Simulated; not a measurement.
Consider the formal exchange of groups at a C–O bond: `CC(C)O[SiH](F)F` + `[AlH2][SH]` → `C[CH](C)[AlH][SH]` + `O[SiH](F)F`.

Isolated molecules relaxed with PBE0-D4/def2-TZVP; ΔE leaves out vibrations. CBS: MP2 limit from def2 TZ/QZ plus the TZ coupled-cluster correction, frozen cores. This one scheme is used for every species. Functionals use def2-TZVPP. One conformer a species, not always the lowest.

(1) Is it downhill or uphill in electronic energy at CCSD(T)/CBS, and by how much? (An estimate is asked.)

(2) What do these levels give: ωB97M-V, PBE0, HF/def2-QZVPP, MP2/def2-QZVPP, HF/CBS(def2), MP2/CBS(def2)? (Estimate.)

Largest T1 diagnostic among the species: 0.011.

Results:

(1) Computed: Downhill: ΔE = -0.54 eV.

(2) Computed: ωB97M-V -0.51, PBE0 -0.54, HF/def2-QZVPP -0.28, MP2/def2-QZVPP -0.62, HF/CBS(def2) -0.28, MP2/CBS(def2) -0.63 eV.

In def2-TZVPP, CCSD(T) changes the Hartree–Fock value by −0.23 eV (the triples alone add −0.02 eV) and MP2 changes it by −0.32 eV.

Wall time of a run on species here: CCSD(T)/def2-QZVPP single point, 59 s. It ran on 2 threads (processor not recorded). Development build of the program.
